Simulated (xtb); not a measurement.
xtb input:

```bash
xtb mol.xyz --gfn 1 --sp --chrg 1 --uhf 1
```
mol.xyz:
```
5

Si    -0.05446077    -0.02835933     0.41810595
O      0.75189091    -1.21217452    -0.21553791
H      1.05097533    -1.46321381    -1.10216151
O     -0.69291771     1.24288361    -0.23721083
H     -0.76031015     1.61457176    -1.12933179
```

Problem. Predict the final energy.

Solution. -11.92318 Eh (GFN1-xTB).
